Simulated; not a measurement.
## A geometry optimisation of C2H4Ga2 with r2SCAN-D4/def2-SVP

The starting geometry of this gas-phase singlet was built from a drawn formula by distance geometry; its bonds are those of `[GaH2][C]1=[CH][GaH]1`.

```xyz
8

C    -0.6209   -0.5273    1.6150
C     0.5324   -1.2077    1.7999
Ga   -2.4839   -0.1767    1.0144
Ga    0.6827    0.7971    2.5543
H    -3.6413   -0.1647    2.1516
H    -2.9898    0.1255   -0.2842
H     1.0546   -2.1811    1.6458
H     0.9585    1.7886    3.6510
```

**Question.** Predict what it relaxes into with r2SCAN-D4/def2-SVP.

**Answer.** A new bond forms, giving a structure given below by its coordinates. Distances that change by over a tenth: C2–Ga4 (2.15 → 2.45 Å). Contacts that close: Ga3–Ga4 (3.65 → 2.50 Å).

The energy falls by 1.72 eV over 25 steps:

| step | E − E(last) (eV) |
| --- | --- |
| 1 | 1.721 |
| 4 | 0.582 |
| 6 | 0.574 |
| 9 | 0.568 |
| 12 | 0.543 |
| 14 | 0.474 |
| 17 | 0.227 |
| 20 | 0.048 |
| 22 | 0.001 |
| 25 | 0.000 |

Final geometry (Å):

```xyz
8

C    -0.7141   -1.0443    1.4692
C     0.4591   -1.2641    1.8318
Ga   -2.3846    0.0610    1.2665
Ga   -0.3562    0.9696    2.4057
H    -3.4991   -0.3431    2.2703
H    -2.5620    0.6254   -0.1697
H     1.4465   -1.6304    2.0650
H     1.1026    1.0796    3.0090
```

No frequencies were run, so the end isn't proven a minimum. Run with an electronic-structure code, 34 s on 2 threads of Intel(R) Xeon(R) 6975P-C (Granite Rapids) (shared host).
